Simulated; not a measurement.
In I, 49 electrons, occupied as [Kr] 4d10 5s2 5p1. Method: Dirac Kohn-Sham, PBEsol, spin-unpolarised, spherical densities, finite nucleus; open shells fill j = l - 1/2 first; Fermi nuclear charge, rms radius 4.6156 fm; computed with a radial shooting solver on a logarithmic mesh with Libxc functionals.

Normalised radial functions P(r) = r R(r) (large component), r in bohr:

r	4s1/2	4d3/2	5s1/2
0.001865	0.0893	0.0000	0.0266
0.002919	0.1282	0.0001	0.0382
0.004606	0.1791	0.0002	0.0533
0.007209	0.2350	0.0005	0.0700
0.01128	0.2792	0.0018	0.0831
0.01766	0.2734	0.0059	0.0814
0.02786	0.1555	0.0187	0.0461
0.04361	-0.1075	0.0545	-0.0323
0.06826	-0.4090	0.1411	-0.1219
0.1077	-0.3918	0.3065	-0.1152
0.1686	0.2078	0.4870	0.0653
0.2638	0.7160	0.4491	0.2088
0.413	0.0081	-0.0527	-0.0253
0.6516	-1.1587	-0.7693	-0.3237
1.02	-1.0113	-0.9787	-0.0053
1.596	-0.2900	-0.6253	0.5604
2.518	-0.0241	-0.2232	0.6625
3.942	-0.0004	-0.0418	0.3499
6.169	0.0000	-0.0029	0.0812
9.656	0.0000	0.0000	0.0064

4s1/2: eigenvalue -119.25 eV, 3 radial nodes at r = 0.0372, 0.149, 0.414 bohr, <r> = 0.848 bohr, 90 % of the charge inside 1.23 bohr. 4d3/2: eigenvalue -18.936 eV, 1 radial node at r = 0.399 bohr, <r> = 1.17 bohr, 90 % of the charge inside 1.85 bohr. 5s1/2: eigenvalue -8.138 eV, 4 radial nodes at r = 0.0372, 0.148, 0.401, 1.02 bohr, <r> = 2.61 bohr, 90 % of the charge inside 3.92 bohr.

Time and hardware: the run behind this took 0.11 s of wall time on one thread (processor not recorded).
